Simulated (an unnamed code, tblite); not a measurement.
Species of one formula, Mg7S6Cl2 (singlet), each relaxed with PBE-D4/def2-SVP in the unnamed code.

The xTB rows come from tblite. Correlated methods freeze 47 core orbitals; core or outer-core shells of Mg are correlated, in sets that lack core-valence functions.

Other spin states weren't relaxed.

A:

```xyz
15

Cl   -0.971    0.892    4.356
Cl   -2.378    2.611   -2.863
Mg    1.030   -0.225    3.735
Mg    2.525   -1.268    1.341
Mg   -1.888    0.071    2.246
Mg    0.004   -1.812   -0.431
Mg    1.760   -0.348   -2.568
Mg   -2.551    0.877   -1.151
Mg   -0.393    1.506   -3.553
S     3.294   -0.302    3.305
S    -0.113   -1.604    1.944
S     2.366   -2.022   -0.943
S    -3.605    0.797    0.895
S    -0.937   -0.607   -2.265
S     1.856    1.435   -4.049
```

B:

```xyz
15

Cl   -0.7728    0.1798   -4.0517
Cl    0.4044   -3.4318    1.1246
Mg    0.5936   -0.8212   -2.3324
Mg    2.8210   -2.2121   -0.0553
Mg   -1.9315    1.4280   -2.3753
Mg   -1.9350    3.8018   -0.0910
Mg    1.4709   -1.7099    2.8522
Mg   -0.3968    1.4226    1.7426
Mg   -1.0780   -1.6043    1.0863
S     2.3704   -2.2654   -2.3272
S    -3.0676    3.4032   -2.0671
S    -0.8376    0.1598   -0.5166
S    -0.6233   -0.5460    3.1802
S     3.6068   -1.5282    2.0336
S    -0.6243    3.7237    1.7971
```

Estimate which lies lowest at each level, and how far above it the others are (kJ/mol).


| level | A | B |
| --- | --- | --- |
| GFN1-xTB | 0.0 | 32.6 |
| GFN2-xTB | 0.0 | 34.0 |
| HF/STO-3G | 0.0 | 142.2 |
| HF/def2-SVP | 0.0 | 107.1 |
| PBE-D4/def2-SVP | 0.0 | 105.1 |
| r2SCAN-D4/def2-SVP | 0.0 | 113.9 |
| PBE0-D4/def2-SVP | 0.0 | 112.3 |
| MP2/def2-SVP | 0.0 | 113.8 |
Point groups (tolerance 0.1 Å): A Cs, B not assigned.

Cost (inputs of 15 atoms), wall time on Arm Neoverse N1: PBE-D4/def2-SVP single point in the unnamed code (2 runs), 23 s each on 4 threads; PBE0-D4/def2-SVP single point in the unnamed code (2 runs), 37 to 44 s each on 4 threads; r2SCAN-D4/def2-SVP single point in the unnamed code (2 runs), 52 to 56 s each on 4 threads. The hosts were shared, so the times are rough. The unnamed code was a development build.
